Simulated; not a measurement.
Telling isomers of CH7OSbSi apart by their spectra

These gas-phase data were calculated for one isomer of CH7OSbSi at r2SCAN-D4/def2-SVP (harmonic, unscaled wavenumbers; equilibrium rotational constants with average atomic masses):

* rotational constants: 5.43, 1.35, 1.162 GHz
* all wavenumbers above 1500 cm⁻¹: 3871, 3142, 3129, 3027, 2167, 1945, 1932

Candidates:

(1) `C[SiH2][O][SbH2]`, a singlet
(2) `C[Si@H](O)[SbH2]`, a singlet

Problem. Assign the data to one candidate and say why.

Solution. Candidate (2). The band at 3871 cm⁻¹ lies where the O–H stretch is expected; (1) has no mode between 3300 and 4000 cm⁻¹.

The same quantities for all candidates:

|  | rotational constants (GHz) | wavenumbers above 1500 cm⁻¹ | E above the lowest, r2SCAN-D4/def2-SVP (kcal/mol) |
| --- | --- | --- | --- |
| (1) | 15.75, 0.9651, 0.9346 | 3149, 3142, 3037, 2183, 2175, 1896, 1889 | 6.8 |
| (2) | 5.43, 1.35, 1.162 | 3871, 3142, 3129, 3027, 2167, 1945, 1932 | 0.0 |

Harmonic stretches to hydrogen usually lie a few per cent above observed fundamentals. Each candidate is one conformer. Atoms past krypton carry core potentials. Programs: an electronic-structure code.

Time and hardware: 4 timed runs behind this (inputs of 11 atoms) took 19 s to 2.4 min of wall time each, on 2 threads of Arm Neoverse V1. Launch command: `dft run input.yaml --threads 2 --pin off --max-ram 4350MiB --events-out events.jsonl --progress --plain --runs-dir runs`. The hosts were shared with other jobs. The program was a development build.
